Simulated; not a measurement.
The numbers below are computed, except where a source is named.
Species: Hs+. Configuration: [Rn] 5f14 6d4 7s2 7p1 (not the ground configuration).

Code: a radial shooting solver on a logarithmic mesh with Libxc functionals. Model: non-relativistic Kohn-Sham, LDA (Slater exchange, Perdew-Wang correlation), spin-polarised, spherical densities, point nucleus; open shells are filled with parallel spins first (spin-orbit coupling, left out, can overturn this in heavy ions); relativity is left out, which matters for an element this heavy.

Energy parts (hartree):
| part | energy |
|---|---|
| total | -37546.2407 |
| kinetic | 37537.5812 |
| electron-nucleus | -89000.9784 |
| Hartree | 14470.8978 |
| exchange-correlation | -553.7413 |

Orbitals (lengths in bohr, moments of r in powers of bohr; <r^-3> diverges for s and p1/2):
orbital  occ.  eigenvalue (hartree)       <r^4>   <1/r>  <r^-3>
1s up       1             -5148.411   1.718e-07   107.4       -
1s down     1             -5148.410   1.718e-07   107.4       -
2s up       1             -923.1360  0.00002619   25.64       -
2s down     1             -923.1302  0.00002619   25.64       -
2p up       3             -898.1115  0.00001608   25.70   46400
2p down     3             -898.1066  0.00001608   25.70   46400
3s up       1             -245.8195   0.0008014   10.24       -
3s down     1             -245.8166   0.0008014   10.24       -
3p up       3             -233.0891   0.0006836   10.22   10870
3p down     3             -233.0863   0.0006836   10.22   10870
3d up       5             -209.2150   0.0004217   10.19    2013
3d down     5             -209.2112   0.0004217   10.19    2013
4s up       1             -68.03160     0.01382   4.786       -
4s down     1             -68.02727     0.01382   4.786       -
4p up       3             -61.81630     0.01374   4.722    3031
4p down     3             -61.81178     0.01373   4.722    3031
4d up       5             -50.11667     0.01314   4.596   527.0
4d down     5             -50.11160     0.01314   4.596   527.0
4f up       7             -33.64160     0.01089   4.412   147.6
4f down     7             -33.63687     0.01088   4.412   147.6
5s up       1             -16.29680      0.2048   2.340       -
5s down     1             -16.28765      0.2047   2.340       -
5p up       3             -13.63391      0.2333   2.256   831.0
5p down     3             -13.62448      0.2330   2.256   831.0
5d up       5              -8.81836      0.3202   2.072   127.3
5d down     5              -8.80748      0.3188   2.073   127.4
5f up       7              -2.78507      0.7864   1.699   25.08
5f down     7              -2.76579      0.7663   1.704   25.24
6s up       1              -2.91803       4.440   1.029       -
6s down     1              -2.84770       4.360   1.036       -
6p up       3              -2.08568       6.547  0.9356   147.8
6p down     3              -2.00733       6.456  0.9422   150.8
6d up       4              -0.81612       21.55  0.7113   14.29
6d down     0              -0.72895       22.99  0.7095   14.32
7s up       1              -0.51381       157.3  0.4088       -
7s down     1              -0.46212       181.5  0.3938       -
7p up       1              -0.33815       319.3  0.3429   17.85
7p down     0              -0.30017       386.3  0.3261   15.34

The highest occupied level is 7p up at -9.201 eV. The configuration is held as typed, so some empty levels lie below it. The density falls to 0.001 e/bohr^3 at r = 4.91 bohr. The electron density at the nucleus is 9.131e+05 e/bohr^3. Summed over all electrons, <r^2> = 87.64 bohr^2, which gives a Langevin (diamagnetic) susceptibility term of -69.4 x 10^-6 cm^3/mol.

Time and hardware: the calculation behind this took 0.3 s on one thread (processor not recorded).
